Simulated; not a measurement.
`CCO[SiH3]` + `[NH2][ZnH]` → `C[CH2][Zn][NH2]` + `O[SiH3]` at 400 K and 1 bar (formal exchange of groups at a C–O bond).

Computed with an electronic-structure code on PBE0-D4/def2-TZVP structures; ΔE is electronic, products minus reactants. CCSD(T)/CBS adds triple-zeta CCSD(T) − MP2 to the extrapolated MP2 energy (def2 sets, frozen cores). Scalar relativity is left out up to krypton. Each species was taken in one conformer, which may not be the lowest.

| species | CCSD(T)/CBS energy (Eh) | H − E (kJ/mol) | S (J/(mol·K)) |
| --- | --- | --- | --- |
| `CCO[SiH3]` | -445.19614 | 281.3 | 362.0 |
| `[NH2][ZnH]` | -1834.88092 | 99.5 | 279.2 |
| `C[CH2][Zn][NH2]` | -1913.40675 | 266.4 | 381.4 |
| `O[SiH3]` | -366.69042 | 120.0 | 276.4 |

H − E and S are ideal-gas, rigid-rotor, harmonic terms from PBE0-D4/def2-TZVP, for one conformer and one mirror image of each species. 1 Eh = 2625.50 kJ/mol, R = 8.31446 J/(mol·K).

Task: By hand: ΔE, ΔH, ΔS and ΔG.

Result: ΔE = (-1913.40675) + (-366.69042) − (-445.19614) − (-1834.88092) = -0.02011 Eh = -52.8 kJ/mol. Δ(H − E) = 266.4 + 120.0 − 281.3 − 99.5 = 5.6, so ΔH = -47.2 kJ/mol. ΔS = 381.4 + 276.4 − 362.0 − 279.2 = 16.6 J/(mol·K). ΔG = -47.2 − 400 × (16.6)/1000 = -53.8 kJ/mol.

Task: By hand: the equilibrium constant, and the temperature at which ΔG would vanish if ΔH and ΔS stayed fixed.

Result: log₁₀ K = −ΔG/(RT ln 10) = 7.0. ΔH and −TΔS have one sign here, so there is no such temperature.

ΔH outweighs TΔS. A doubt of 5 kJ/mol in ΔE shifts log₁₀ K by 0.7 here. Other conformers and mirror images would add mixing entropy, several J/(mol·K) or more a flexible species. Modes under 60 cm⁻¹, often nearly free rotors, make the harmonic entropy too high. These are equilibria of isolated gas molecules and say nothing of rates. Largest T1 diagnostic: 0.016 (customary marks: 0.02 for closed shells, 0.045 for open ones).

Wall times of runs on species here (5 to 12 atoms): PBE0-D4/def2-TZVP relaxation (4 runs), 6 to 53 s each; PBE0-D4/def2-TZVP vibrational analysis (4 runs), 22 s to 2.7 min each. They ran on 2 to 4 threads of Arm Neoverse V1 (where recorded). Some hosts were shared with other jobs. The program was a development build.
